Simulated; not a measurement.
# Molecular dynamics of C₂H₈O₂Si₂

The input (input.yaml):

```yaml
crystal:
  periodic: [false, false, false]
  atoms:
    - { symbol: C, position_ang: [0.72434, -0.575907, 2.20029] }
    - { symbol: C, position_ang: [1.455192, -0.176537, 0.905701] }
    - { symbol: O, position_ang: [1.137564, 1.190499, 0.371996] }
    - { symbol: Si, position_ang: [0.645045, -0.065728, -0.702253] }
    - { symbol: O, position_ang: [-0.996493, -0.42421, -0.777764] }
    - { symbol: Si, position_ang: [-1.914887, 0.468363, -1.900989] }
    - { symbol: H, position_ang: [0.874863, -1.644727, 2.406931] }
    - { symbol: H, position_ang: [-0.354975, -0.390137, 2.119356] }
    - { symbol: H, position_ang: [1.107739, -0.006209, 3.059191] }
    - { symbol: H, position_ang: [2.541056, -0.371027, 0.97692] }
    - { symbol: H, position_ang: [1.353791, -0.177681, -1.960712] }
    - { symbol: H, position_ang: [-2.008507, 1.86565, -1.528835] }
    - { symbol: H, position_ang: [-1.344188, 0.397158, -3.232061] }
    - { symbol: H, position_ang: [-3.23344, -0.118607, -1.909169] }
basis:
  gaussian: { orbitals: STO-3G }
hamiltonian:
  xc: pbe0
  dispersion: d4
md:
  timestep: 0.5
  n_steps: 250
  ensemble: nvt_langevin
  temperature: 700.0
  initial_velocities: maxwell_boltzmann
  seed: 137649
  friction: 0.05
scf:
  lower_state_search: "off"
```

Run as:

```bash
$ dft run input.yaml --threads 1 --pin off --max-ram 2048MiB --backend cpu --events-out ev --progress --plain --runs-dir out
```

It starts from a relaxed structure.

Output, in part (step lines, the closing report, with atoms numbered from 0):

```
md step     0: t =     0.00 fs  T =   650.0 K  F+E_penalty+E_count = -21776.45709022 eV  E_kin = 1.176266 eV  (13 SCF iters)
[... lines left out ...]
Total energy: -21775.53320528 eV, -800.2360853074 hartree
Atom 0 at     0.707961    -0.348604     2.546794 Å, force     1.701018    -2.480615    -1.430615 eV/Å
Atom 1 at     1.375296    -0.182682     1.118473 Å, force     0.802177    -0.569178     1.327327 eV/Å
Atom 2 at     1.003533     1.029336     0.356732 Å, force    -0.148942    -1.606322    -0.685070 eV/Å
Atom 3 at     0.617119    -0.525037    -0.490318 Å, force     0.151129     1.875304     2.625973 eV/Å
Atom 4 at    -1.032666    -0.887599    -0.519070 Å, force    -0.282238    -0.078106    -1.179271 eV/Å
Atom 5 at    -1.604182     0.210817    -1.731517 Å, force    -0.740217     1.942818    -0.821539 eV/Å
Atom 6 at    -0.336034    -0.304884     2.405097 Å, force    -2.067965     1.012272     0.165771 eV/Å
Atom 7 at     1.100263     0.307327     3.323744 Å, force    -0.059526     0.455490    -0.047373 eV/Å
Atom 8 at     0.833165    -1.409138     2.885658 Å, force     0.493299     0.775358    -0.142566 eV/Å
Atom 9 at     2.466353    -0.467185     1.140078 Å, force    -0.464411     0.781546     0.302543 eV/Å
Atom 10 at     1.426777    -0.533448    -1.630677 Å, force     0.549561    -0.525309    -1.247987 eV/Å
Atom 11 at    -1.541537     1.545929    -1.013552 Å, force    -0.167424    -1.166860    -1.096091 eV/Å
Atom 12 at    -0.830189     0.280216    -3.034972 Å, force    -0.406334    -0.194341     1.526867 eV/Å
Atom 13 at    -2.983597    -0.019401    -2.206280 Å, force     0.639875    -0.222056     0.702033 eV/Å
Dipole moment:    -0.026138    -0.344454    -0.273740 e Å
```

The steps, from the saved trajectory:

```tsv
time (fs)	T (K)	potential energy less start (eV)
0	650	0.000
4	457	0.340
8	390	0.441
12	484	0.455
16	540	0.538
20	552	0.810
24	565	0.496
28	533	0.360
32	364	0.543
36	628	0.469
40	483	0.518
44	331	0.812
48	502	0.760
52	572	0.813
56	450	0.909
60	602	0.667
64	669	0.748
68	732	0.844
72	818	1.007
76	794	1.215
80	688	1.253
84	726	1.210
88	596	0.906
92	615	1.170
96	829	1.150
100	700	1.257
104	816	1.314
108	815	1.488
112	908	1.330
116	1105	0.908
120	668	1.338
124	695	0.857
```

All steps were run. A run of 0.12 ps of so small a system gives no equilibrium averages. Limits of this set-up: minimal basis.

No bond is clearly made or broken; grazing contacts change: Si4–Si6 2.88 → 2.65 Å. Pairs count as bonded within 1.25 times the sum of covalent radii (0.12 Å more for H–H).

Last frame:

```xyz
14
Properties=species:S:1:pos:R:3
C 0.708 -0.349 2.547
C 1.375 -0.183 1.119
O 1.004 1.029 0.357
Si 0.617 -0.525 -0.490
O -1.033 -0.888 -0.519
Si -1.604 0.211 -1.732
H -0.336 -0.305 2.405
H 1.100 0.307 3.324
H 0.833 -1.409 2.886
H 2.466 -0.467 1.140
H 1.427 -0.533 -1.631
H -1.542 1.546 -1.014
H -0.830 0.280 -3.035
H -2.984 -0.019 -2.206
```

Time of the run: 9.2 min on 1 thread of Arm Neoverse V2 (shared host), peak memory 0.1 GiB.
